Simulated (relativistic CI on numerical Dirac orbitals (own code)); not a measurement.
# Electric-dipole transitions in Mt⁵⁸⁺

Calculated at this level of theory: Dirac-Coulomb-Breit CI, separate exchange-only KLI orbitals for each configuration, QED by a radiative potential, unscaled Slater integrals (own radial code, finite nucleus).

Configurations in the expansion (outside the closed core [Ar] 3d10): 4s²4p⁶4d¹⁰4f⁵, 4s²4p⁶4d⁹4f⁶, 4s²4p⁶4d¹⁰4f⁴5s, 4s²4p⁵4d¹⁰4f⁶, 4s²4p⁶4d¹⁰4f⁴5p, 4s²4p⁶4d¹⁰4f³5s², 4s4p⁶4d¹⁰4f⁶, 4s²4p⁶4d¹⁰4f³5s5p, 4s²4p⁶4d¹⁰4f⁴5d, 4s²4p⁶4d¹⁰4f³5s5d, 4s²4p⁶4d¹⁰4f³5p², 4p⁶4d¹⁰4f⁷, 4s²4p⁵4d¹⁰4f⁴5s². Levels of other configurations are missing.

```tsv
λ vac (nm)	Lower	Upper	A (s⁻¹)	E lower (10³ cm⁻¹)	E upper (10³ cm⁻¹)
2.5223	4s²4p⁶4d¹⁰4f⁵ ⁴G°5/2 [1]	4s²4p⁶4d⁹4f⁶ ⁴G5/2 [344]	3.60e+12	0.0	3964.6
2.5262	4s²4p⁶4d¹⁰4f⁵ ⁴G°5/2 [1]	4s²4p⁶4d⁹4f⁶ ⁴G5/2 [341]	2.47e+12	0.0	3958.5
2.5363	4s²4p⁶4d¹⁰4f⁵ ⁴G°5/2 [1]	4s²4p⁶4d⁹4f⁶ ⁴G5/2 [333]	3.70e+11	0.0	3942.7
2.5513	4s²4p⁶4d¹⁰4f⁵ ⁴G°5/2 [1]	4s²4p⁶4d⁹4f⁶ ⁴H7/2 [316]	1.27e+12	0.0	3919.5
2.5565	4s²4p⁶4d¹⁰4f⁵ ⁴G°5/2 [1]	4s²4p⁶4d⁹4f⁶ ⁴H7/2 [314]	4.25e+12	0.0	3911.6
2.5605	4s²4p⁶4d¹⁰4f⁵ ⁴G°5/2 [1]	4s²4p⁶4d⁹4f⁶ ²G7/2 [309]	3.79e+11	0.0	3905.4
2.5712	4s²4p⁶4d¹⁰4f⁵ ⁴G°5/2 [1]	4s²4p⁶4d⁹4f⁶ ²G7/2 [295]	2.49e+11	0.0	3889.2
2.6314	4s²4p⁶4d¹⁰4f⁵ ⁴G°7/2 [2]	4s²4p⁶4d⁹4f⁶ ⁴F9/2 [396]	2.92e+11	255.1	4055.4
2.6377	4s²4p⁶4d¹⁰4f⁵ ⁴G°7/2 [2]	4s²4p⁶4d⁹4f⁶ ²H9/2 [389]	5.89e+11	255.1	4046.3
2.6380	4s²4p⁶4d¹⁰4f⁵ ⁴G°5/2 [1]	4s²4p⁶4d⁹4f⁶ ⁴F3/2 [238]	2.22e+12	0.0	3790.7
2.6449	4s²4p⁶4d¹⁰4f⁵ ⁶H°5/2 [3]	4s²4p⁶4d⁹4f⁶ ⁴F7/2 [392]	3.67e+11	269.4	4050.2
2.6473	4s²4p⁶4d¹⁰4f⁵ ⁴G°7/2 [2]	4s²4p⁶4d⁹4f⁶ ⁴G5/2 [380]	4.74e+11	255.1	4032.6
2.6601	4s²4p⁶4d¹⁰4f⁵ ²L°15/2 [6]	4s²4p⁶4d⁹4f⁶ ⁴L17/2 [398]	1.70e+11	302.3	4061.6
2.6656	4s²4p⁶4d¹⁰4f⁵ ²L°15/2 [6]	4s²4p⁶4d⁹4f⁶ ⁶I17/2 [394]	2.10e+11	302.3	4053.8
2.6681	4s²4p⁶4d¹⁰4f⁵ ⁴G°7/2 [2]	4s²4p⁶4d⁹4f⁶ ⁴H9/2 [368]	6.45e+11	255.1	4003.1
2.6692	4s²4p⁶4d¹⁰4f⁵ ²H°9/2 [7]	4s²4p⁶4d⁹4f⁶ ²H11/2 [399]	3.83e+11	316.1	4062.6
2.6782	4s²4p⁶4d¹⁰4f⁵ ²H°9/2 [7]	4s²4p⁶4d⁹4f⁶ ²I11/2 [391]	2.34e+11	316.1	4049.9
2.6874	4s²4p⁶4d¹⁰4f⁵ ²H°9/2 [7]	4s²4p⁶4d⁹4f⁶ ⁴I11/2 [384]	1.95e+11	316.1	4037.1
2.7068	4s²4p⁶4d¹⁰4f⁵ ²H°9/2 [7]	4s²4p⁶4d⁹4f⁶ ⁴G11/2 [371]	2.38e+11	316.1	4010.4
2.7176	4s²4p⁶4d¹⁰4f⁵ ²L°15/2 [6]	4s²4p⁶4d⁹4f⁶ ⁴K17/2 [351]	1.42e+11	302.3	3982.0
```

Terms are leading LS components. Brackets give the number of a level in order of energy, since labels repeat. The list gives strong lines, with weight on those to low levels, without lines whose two gauges differ by over a factor of 2.5, among the lowest 400 of 9793 levels, so that lines to higher ones, which can be the strongest, are missing. Levels whose partners in the same complex of configurations lie outside the list can be far off, and so can their lines. Rates are taken at the computed energies, electric ones in the length gauge.

At this charge energies of transitions that change n are usually good to better than 1 %, and those within a shell (Δn = 0) to a few per cent.

LS names give the leading component of a level, which can be under half, so a name can repeat, a term be missing and a line seem to break the LS rules.

Cost: the calculation behind this took 22 s of wall time on one thread (processor not recorded).
